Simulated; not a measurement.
Consider the redistribution: `F[SiH2]N[SiH2]Cl` + `FCC[SiH3]` → `FCC[SiH2]Cl` + `F[SiH2]N[SiH3]`.

Program: an electronic-structure code. Geometries: PBE0-D4/def2-TZVP. ΔE: electronic, gas phase. CBS: MP2 limit from def2 TZ/QZ plus the TZ coupled-cluster correction, frozen cores. This one scheme is used for every species. DFT in def2-TZVPP. Each species was taken in one conformer, which may not be the lowest.

(1) Is it downhill or uphill in electronic energy at CCSD(T)/CBS, and by how much? (Estimate.)

(2) What do these levels give: PBE-D4, r2SCAN-D4, ωB97M-V, SCS-MP2/def2-QZVPP, HF/CBS(def2), CCSD/CBS(def2)? (Estimate.)

Largest T1 diagnostic among the species: 0.011.

## Answers

(1) The calculation gave: Uphill: ΔE = +0.07 eV.

(2) The calculation gave: PBE-D4 0.08, r2SCAN-D4 0.08, ωB97M-V 0.07, SCS-MP2/def2-QZVPP 0.06, HF/CBS(def2) 0.06, CCSD/CBS(def2) 0.06 eV.

Wall times of runs on species here: CCSD(T)/def2-TZVPP single point (4 runs), 2 s to 9.1 min each. They ran on 2 to 4 threads of various AMD EPYC and Arm Neoverse processors (where recorded), plus one NVIDIA H100 GPU for one of the runs. Some shared hosts and GPUs; development build.
